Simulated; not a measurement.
Input:

Input:
```yaml
crystal:
  periodic: [false, false, false]
  atoms:
    - {symbol: C, position_ang: [-0.36244185, -1.24728259, -0.94461907]}
    - {symbol: C, position_ang: [-0.36901182, -0.15469117, 0.07324632]}
    - {symbol: C, position_ang: [-1.05163425, 1.10711289, -0.46495155]}
    - {symbol: C, position_ang: [-1.07680005, -0.62973278, 1.34965177]}
    - {symbol: O, position_ang: [0.97283835, 0.12716190, 0.51868353]}
    - {symbol: C, position_ang: [1.86994975, 0.61044752, -0.46081852]}
    - {symbol: H, position_ang: [0.29291996, -2.09647195, -0.80411154]}
    - {symbol: H, position_ang: [-1.09327089, -1.28021455, -1.74056505]}
    - {symbol: H, position_ang: [-0.59263301, 1.45087392, -1.39196840]}
    - {symbol: H, position_ang: [-2.10350774, 0.90361820, -0.67064554]}
    - {symbol: H, position_ang: [-0.99146792, 1.90722340, 0.27371798]}
    - {symbol: H, position_ang: [-2.11502386, -0.88854871, 1.14128120]}
    - {symbol: H, position_ang: [-1.05072343, 0.16368674, 2.09903227]}
    - {symbol: H, position_ang: [-0.56851957, -1.50504893, 1.75309065]}
    - {symbol: H, position_ang: [1.88774491, -0.02848150, -1.35059552]}
    - {symbol: H, position_ang: [1.63267077, 1.63424034, -0.76976109]}
    - {symbol: H, position_ang: [2.85873308, 0.60670481, -0.00399686]}
basis:
  gaussian:
    orbitals: def2-TZVPD
hamiltonian:
  xc: {name: B97M-V}
magnetization: {spin_polarized: true, initial_magnetization: 1}
output: {forces: true}
```

Problem. Which total energy does the run end on?

Solution. -272.38558 Eh (B97M-V/def2-TZVPD). The basis has 324 functions.

It need not be the lowest isomer of its formula.
